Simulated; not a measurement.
Ionisation ladder of tellurium, from Te XI to Te XXI. Each ion is in the ground configuration listed by NIST, and IE = E(next ion) - E(this ion). All-electron calculation, scalar-relativistic Kohn-Sham, PBEsol, spin-polarised, spherical densities, finite nucleus; open shells are filled with parallel spins first (spin-orbit coupling, left out, can overturn this in heavy ions); Fermi nuclear charge, rms radius 4.7423 fm. Program: a radial shooting solver on a logarithmic mesh with Libxc functionals.

species       configuration  E (hartree)  IE, Delta-SCF (eV)  -e(HOMO) (eV)     HOMO  <r> HOMO (bohr)  IE, NIST (eV)    kind  error (eV)
Te XI              [Kr] 4d6  -6760.04210              215.99         203.99  4d down            0.864            215  theory        +1.0
Te XII             [Kr] 4d5  -6752.10447              247.56         234.83    4d up            0.844            245  theory        +2.6
Te XIII            [Kr] 4d4  -6743.00683              273.57         260.53    4d up            0.829            272  theory        +1.6
Te XIV             [Kr] 4d3  -6732.95323              300.20         286.86    4d up            0.814            299  theory        +1.2
Te XV              [Kr] 4d2  -6721.92124              327.38         313.78    4d up            0.800            328  theory        -0.6
Te XVI             [Kr] 4d1  -6709.89013              355.07         341.23    4d up            0.787            354  theory        +1.1
Te XVII                [Kr]  -6696.84139              466.04         451.44       4p            0.735            461  theory        +5.0
Te XVIII  [Ar] 3d10 4s2 4p5  -6679.71477              495.58         480.98  4p down            0.727            491  theory        +4.6
Te XIX    [Ar] 3d10 4s2 4p4  -6661.50251              524.91         510.49  4p down            0.719            522  theory        +2.9
Te XX     [Ar] 3d10 4s2 4p3  -6642.21242              563.57         548.23    4p up            0.710            555  theory        +8.6
Te XXI    [Ar] 3d10 4s2 4p2  -6621.50142              594.61         579.29    4p up            0.703            599  theory        -4.4

Reference values: NIST Atomic Spectra Database (exp. = measured, semi-emp. = semi-empirical, theory = theoretical value adopted there). The ionisation energy per charge of the ion left behind rises most, in proportion, at Te XVII ([Kr]), from 22.192 to 27.414 eV. Open shells are spherical and high-spin; term and fine-structure splittings are not resolved. Spin-orbit splitting is averaged out at the scalar-relativistic level.

Cost: 12 timed runs behind this took 0.13 to 3 s of wall time each (median 0.16 s), on one thread (processor not recorded).
